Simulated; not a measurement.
Saddle point of CH6Cl2Si, singlet (CH₄Cl₂Si ([CH3][SiH]([Cl])[Cl]) + H₂ → SiH₂Cl₂ ([Cl][SiH2][Cl]) + CH₄; bonds formed: Si1–H7, C2–H6; bonds broken: Si1–C2, H6–H7), PBE0-D4/def2-TZVP structure:

Si1  (-0.584, 0.591, -0.410)
C2  (0.969, -0.609, 0.364)
Cl3  (-1.655, -0.190, -1.994)
Cl4  (-1.216, 2.163, 0.771)
H5  (0.451, 1.312, -1.189)
H6  (-0.399, -0.638, 0.606)
H7  (-1.479, -0.389, 0.566)
H8  (0.946, -1.444, 1.078)
H9  (1.592, 0.181, 0.786)
H10  (1.377, -0.977, -0.577)
(Å)

Energies are electronic, without zero-point energy. Barriers and step energies count from the start structure reached by relaxing down the imaginary mode; all methods use the PBE0-D4 structures, on which another method's saddle can fall below an end. Computed with an electronic-structure code (basis: def2-TZVPP, with def2-QZVPP for the basis limit); correlated methods freeze the cores. B3LYP uses VWN-RPA correlation. Extrapolation: Hartree–Fock as exp(−7.88 √X), correlation as X^−2.97.

```tsv
method	barrier (eV)	step energy (eV)
SPW92	2.295	-0.068
PBE-D4	2.679	-0.095
BLYP-D4	2.961	-0.128
r2SCAN-D4	?	-0.099
B97M-V	2.908	-0.145
PBE0-D4	2.847	-0.119
B3LYP-D4	3.066	-0.154
r2SCAN0-D4	2.948	-0.120
BHLYP-D4	3.275	-0.191
CAM-B3LYP-D4	?	-0.174
wB97X-V	3.110	-0.137
wB97M-V	3.075	-0.109
B2PLYP	3.131	-0.190
PBE-QIDH	3.019	-0.133
RPA on PBE	3.143	-0.180
HF	?	-0.360
MP2	3.128	-0.088
CCSD	3.238	-0.191
CCSD(T)	3.141	-0.150
```

Problem. Fill in the withheld barriers. (Judge from chemistry; the value comes from the calculation.)

Solution. By the calculation: CAM-B3LYP-D4 3.121; r2SCAN-D4 2.832; HF 3.827 eV. Each is the energy of the saddle less that of the start structure, by the same method.

For comparison, the barrier by CCSD(T) at an estimated basis limit (MP2 extrapolated from triple and quadruple zeta, plus CCSD(T) − MP2 in triple zeta) is 3.112 eV.

T1 diagnostic: at most 0.010. The start structure is not quite a true minimum (one mode of 63i cm⁻¹).

Labels in which every atom is bracketed show which atoms are joined, not bond orders.

For scale, one of the runs: CCSD(T)/def2-TZVPP, 241 basis functions, launched by `dft run in.yaml --threads 4 --pin off --events-out ev --progress --plain --max-ram 9574MiB`. Time: 26 s of wall clock on 4 CPU threads of an AMD EPYC 9R45; the host was shared. Peak host memory: 4.3 GiB.
